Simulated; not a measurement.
Isolated molecules relaxed with PBE0-D4/def2-TZVP; ΔE leaves out vibrations. CBS: MP2 limit from def2 TZ/QZ plus the TZ coupled-cluster correction, frozen cores. Functionals use def2-TZVPP. Each species was taken in one conformer, which may not be the lowest.

Consider the formal exchange of groups at a B–C bond: `C=C(F)BO` + `CC(C)C` → `CC(C)BO` + `C=C(C)F`.

`C=C(F)BO`:

Z-matrix (Å, degrees):
```
C
C 1 1.326
H 1 1.082 2 118.6
H 1 1.084 2 122.5 3 -180.0
F 2 1.362 1 118.8 3 -180.0
B 2 1.557 1 126.5 3 -0.0
O 6 1.347 2 120.4 1 -180.0
H 6 1.195 2 120.9 1 -0.0
H 7 0.964 6 112.4 2 0.0
```

`CC(C)C`:

Z-matrix (Å, degrees):
```
C
C 1 1.522
H 1 1.093 2 111.4
H 1 1.093 2 111.4 3 120.6
H 1 1.095 2 110.6 3 -119.7
C 2 1.522 1 111.0 3 -178.3
C 2 1.522 1 111.0 3 57.8
H 2 1.098 1 107.9 3 -60.2
H 6 1.093 2 111.4 1 178.4
H 6 1.095 2 110.6 1 -61.9
H 6 1.093 2 111.4 1 57.8
H 7 1.093 2 111.4 1 -178.3
H 7 1.095 2 110.6 1 62.0
H 7 1.093 2 111.4 1 -57.7
```

`CC(C)BO`:

```xyz
14

C     0.981    0.527   -1.011
C     0.060   -0.294   -0.106
C     0.640   -0.381    1.307
B    -1.370    0.362   -0.060
O    -2.501   -0.258   -0.471
H     0.617    0.568   -2.041
H     1.989    0.101   -1.032
H     1.065    1.556   -0.650
H    -0.005   -1.313   -0.515
H     1.648   -0.808    1.290
H     0.028   -1.001    1.967
H     0.710    0.612    1.760
H    -1.519    1.480    0.357
H    -2.342   -1.150   -0.796
```

`C=C(C)F`:

```xyz
9

C    -1.206   -0.649    0.339
C    -0.231   -0.144   -0.396
C     0.998    0.552    0.047
F    -0.299   -0.239   -1.738
H    -2.054   -1.136   -0.122
H    -1.162   -0.578    1.417
H     1.884    0.018   -0.307
H     1.035    1.561   -0.373
H     1.034    0.617    1.133
```

(1) Is it downhill or uphill in electronic energy at CCSD(T)/CBS, and by how much? (Estimate.)

(2) What do these levels give: r2SCAN-D4, r2SCANh-D4, revPBE, r2SCANh, LC-ωPBE, SCS-MP2/def2-QZVPP? (Best estimate.)

Largest T1 diagnostic among the species: 0.014.

## Answers

(1) The calculation gave: Uphill: ΔE = +17.5 kJ/mol.

(2) Computed: r2SCAN-D4 15.9, r2SCANh-D4 15.2, revPBE 14.0, r2SCANh 15.2, LC-ωPBE 11.3, SCS-MP2/def2-QZVPP 17.3 kJ/mol.

Leaving LDA and LC-ωPBE aside and taking each functional with its dispersion term where it has one, the values, not all of them listed here, spread over 5.7 kJ/mol, from HSE06-D4 to BLYP-D4.

Wall-clock times of runs on species here (9 to 14 atoms): BLYP-D4/def2-TZVPP single point (4 runs), 1.1 to 2.5 s each; PBE0-D4/def2-TZVPP single point (4 runs), 1.4 to 3.2 s each; r2SCAN-D4/def2-TZVPP single point (4 runs), 2.1 to 5.5 s each; PBE0-D4/def2-TZVP relaxation (4 runs), 7 to 48 s each; MP2/def2-QZVPP single point (4 runs), 9.5 to 40 s each; PBE0-D4/def2-TZVP vibrational analysis (4 runs), 53 s to 3.2 min each. They ran on 2 to 4 threads of various Arm Neoverse and Intel Xeon processors. The hosts were shared, so the times are rough. The program was a development build.
